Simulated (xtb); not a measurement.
H2P (SMILES [PH2-]), charge -1, singlet, from a rough starting geometry.

Input for xtb:
```
$ xtb mol.xyz --gfn 2 --chrg -1 --opt vtight --json

# file mol.xyz
3

P      0.03769267     0.43521646     0.47728973
H      1.05310103    -0.20426110    -0.21632646
H     -1.02782878    -0.22648910    -0.26782663
```

Q: What does this run give for the total energy at the end of the optimisation, HOMO-LUMO gap?

A: 
The total energy at the end of the optimisation is -3.702276 Ha and the HOMO-LUMO gap is 3.96 eV.
